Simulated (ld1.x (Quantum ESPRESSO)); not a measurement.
## Logarithmic derivatives: plutonium (Pu), PAW

```json
{"Element": "plutonium", "Generator": "ld1.x (Quantum ESPRESSO) 7.5", "Type": "PAW", "Functional": "PBE", "Relativity": "scalar-relativistic", "Frozen core": "[Xe] 4f14 5d10 6s2", "Valence charge": "14", "Reference configuration": "5f6 6p6 6d0 7s0 7p0 (charge +2)", "Partial waves": "7s (bound, empty): rcut 2.25, rcutus 2.80 bohr; 7s channel at 0.3 Ry: rcut 2.25, rcutus 2.80 bohr; 6p (bound): rcut 2.60, rcutus 2.75 bohr; 7p (bound, empty): rcut 2.60, rcutus 2.75 bohr; 6d (bound, empty): rcut 3.05, rcutus 4.20 bohr; 6d channel at 3.05 Ry: rcut 3.05, rcutus 4.20 bohr; 5f (bound): rcut 0.85, rcutus 1.15 bohr; 5f channel at 0.3 Ry: rcut 0.85, rcutus 1.15 bohr", "Local potential": "all-electron potential smoothed inside 1.60 bohr (lloc = -1)", "Core correction": "a·sin(br)/r model core, default radius (core density twice the valence density)", "Augmentation charge": "BESSEL, radius 0.80 bohr"}
```

The phase is arctan(r·u′/u) with u = r·R(r), unwrapped; energies in Ry, scanned from -5 to 5 Ry. A pole is an energy at which the radial function vanishes at the test radius. The pseudo phase is shifted by a multiple of π to meet the all-electron one at the reference energy, and phase errors are pseudo minus all-electron; the curves can meet again beyond the range given. Levels narrower than the energy grid can be missing from the lists of poles. Where the grid stepped over a known ghost or core level, its pole and its step of π were put in at the level’s energy.

| channel | radius (bohr) | reference energy (Ry) | poles, all-electron | poles, pseudo | unbroken range about the reference energy with phases within 0.05 rad | phase error 1 Ry above the reference energy (rad) |
| --- | --- | --- | --- | --- | --- | --- |
| s | 4.54 | -1.07 | -4.59, -0.74, 2.13 | -0.74, -0.44, 1.97 | -4.6 to -0.5 | -3.130 |
| d | 4.54 | -0.97 | -0.84, 1.32, 4.84 | -0.84, 1.16, 3.83 | below -0.3 | -0.471 |
| f | 4.54 | -1.12 | -1.10, 0.71, 3.34 | -1.10, 0.71, 3.34 | the whole range | +0.000 |

The ghost test of this file was not conclusive. Its overlap operator is not positive definite in a basis up to 400 Ry (lowest eigenvalue s -0.07, p -0.12), so the file is unfit for use: the generalised eigenproblem breaks down once the basis is large enough, and its test numbers describe a broken file.

Phases in the d channel:

```tsv
E (Ry)	all-electron	pseudo
-5.00	1.464	1.464
-4.48	1.456	1.456
-3.96	1.447	1.447
-3.44	1.435	1.435
-2.92	1.419	1.419
-2.40	1.395	1.395
-1.88	1.353	1.352
-1.36	1.227	1.224
-0.84	-1.574	-1.577
-0.32	-1.934	-1.977
0.20	-3.691	-4.061
0.72	-4.558	-4.608
1.24	-4.698	-4.725
1.76	-4.782	-4.805
2.28	-4.897	-4.924
2.80	-5.512	-5.560
3.32	-7.560	-7.579
3.84	-7.751	-7.859
4.36	-7.816	-10.805
4.88	-7.857	-10.928
```

Run time: the run behind this needed 1.5 s on one thread (processor not recorded).
